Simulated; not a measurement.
Es52+, configuration [Kr] 4d10 4f1.

All-electron calculation, Dirac Kohn-Sham, PBE, spin-unpolarised, spherical densities, point nucleus; open shells are shared between the two j in proportion to 2j + 1. Program: a radial shooting solver on a logarithmic mesh with Libxc functionals.

Energy parts (hartree):
total: -32122.2713
kinetic: 41848.1648
electron-nucleus: -80354.5481
Hartree: 6826.4983
exchange-correlation: -442.3864

Orbitals (lengths in bohr, moments of r in powers of bohr):
orbital      occ.  eigenvalue (hartree)  <1/r>  small-component weight
1s1/2           2             -5202.002  142.0                1.52e-01
2s1/2           2             -1076.053  36.48                3.64e-02
2p1/2           2             -1042.584  36.29                3.65e-02
2p3/2           4             -838.3217  24.82                2.98e-02
3s1/2           2             -346.6923  13.22                1.28e-02
3p1/2           2             -331.8330  13.07                1.27e-02
3p3/2           4             -283.0884  10.04                1.08e-02
3d3/2           4             -260.8629  9.919                1.06e-02
3d5/2           6             -251.4168  9.363                1.02e-02
4s1/2           2             -151.7616  6.040                5.39e-03
4p1/2           2             -145.0473  5.936                5.29e-03
4p3/2           4             -129.6841  4.894                4.63e-03
4d3/2           4             -119.6167  4.762                4.45e-03
4d5/2           6             -116.6617  4.567                4.30e-03
4f5/2    0.428571             -104.5944  4.380                3.98e-03
4f7/2    0.571429             -103.6705  4.308                3.92e-03
5s1/2           0             -83.99804  3.305                2.73e-03
5p1/2           0             -80.79645  3.243                2.67e-03
5p3/2           0             -74.49697  2.812                2.43e-03

The highest occupied level is 4f7/2 at -2821.0 eV. For comparison, the ionisation energy in NIST's Atomic Spectra Database is 2850 eV (theoretical). In exact Kohn-Sham theory the highest level is minus the ionisation energy, but local and semilocal functionals leave it too shallow, through self-interaction and a potential that decays too fast; potentials with the right tail come closer. Summed over all electrons, <r^2> = 2.116 bohr^2, which gives a Langevin (diamagnetic) susceptibility term of -1.68 x 10^-6 cm^3/mol. The density falls to 0.001 e/bohr^3 at r = 0.84 bohr.

Beside tabulated values, note that spin-unpolarised runs miss the spin-polarisation part of the exchange energy of open shells.

The calculation behind this took 0.14 s of wall time on one thread (processor not recorded).
